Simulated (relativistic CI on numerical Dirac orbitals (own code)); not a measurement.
Computed by Dirac-Coulomb-Breit CI, separate exchange-only KLI orbitals for each configuration, model QED (radiative potential, 1s self-energy scaled to tabulated hydrogen-like ionisation energies), unscaled Slater integrals (own radial code, finite nucleus).

The strongest absorption lines from the ground level of an ion, among the configurations computed and to levels below about 23500 eV (vacuum wavelength in nm, gf): 0.05311 (0.081), 0.05412 (0.063), 0.05922 (8.8e-06), 0.06798 (0.26), 0.07134 (8.7e-06), 0.07214 (0.27), 0.32006 (0.37), 4.3397 (0.0078).

(1) Which ion is it?
A. Re71+
B. Ac83+
C. Ac85+
D. Cm92+

## Answers

(1) C. Ac85+ has 4 electrons and the ground level 2s2 1S_0; the strongest line goes to 2s 2p 1P°_1. The pattern of lines fixes the number of electrons, and along that sequence the line energies rise steadily with the charge (about as its square where n changes within one kind of shell, about linearly where n is kept but much faster in heavy ions where fine structure, which grows about as Z⁴, sets the gap, and irregularly where shells cross), which fixes Z. Configurations outside the model, such as inner-shell arrays, can give stronger lines. At this charge energies of transitions that change n are usually good to better than 1 %, and those within a shell (Δn = 0) to a few per cent.

LS names give the leading component of a level, which can be under half, so a name can repeat, a term be missing and a line seem to break the LS rules.

Time and hardware: the run behind this took 0.36 s on one thread (processor not recorded).
